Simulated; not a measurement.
Problem. These are the eigenvalues of the occupied orbitals of an atom or ion with whole-number occupations (eV). Method: scalar-relativistic Kohn-Sham, PBE, spin-polarised, spherical densities, point nucleus; computed with a radial shooting solver on a logarithmic mesh with Libxc functionals.

1s down: -170842.7
1s up: -170842.7
2s up: -34053.14
2s down: -34053.07
2p up: -26253.36
2p down: -26253.30
3s up: -9033.323
3s down: -9033.295
3p up: -6940.954
3p down: -6940.925
3d up: -5574.421
3d down: -5574.371
4s up: -2540.892
4s down: -2540.837
4p up: -1864.033
4p down: -1863.985
4d up: -1343.326
4d down: -1343.267
4f up: -841.3711
4f down: -841.3124
5s up: -658.8643
5s down: -658.7182
5p up: -437.5780
5p down: -437.4501
5d up: -252.7101
5d down: -252.5859
6s up: -145.3995
6s down: -144.7264
6p up: -90.0299
6p down: -88.6615
5f up: -83.2626
5f down: -82.9304
6d up: -46.6994
6f up: -20.0097

Which element is it, and in what charge state? The configuration may be excited. Open shells, if any, are filled with parallel spins first.

Solution. Z = 107, bohrium, charge +4: Bh4+ in [Rn] 5f14 6d2 6f1. The list shows which subshells hold electrons but not how many an open one holds; the 1s level, -6278.4 hartree, gives Z - s = 112.1 by -(Z - s)^2/2, which with screening and relativity narrows Z to a few neighbours, and the depths of the outer levels then fix element, charge and occupations together.

The calculation behind this took 0.58 s on one thread (processor not recorded).
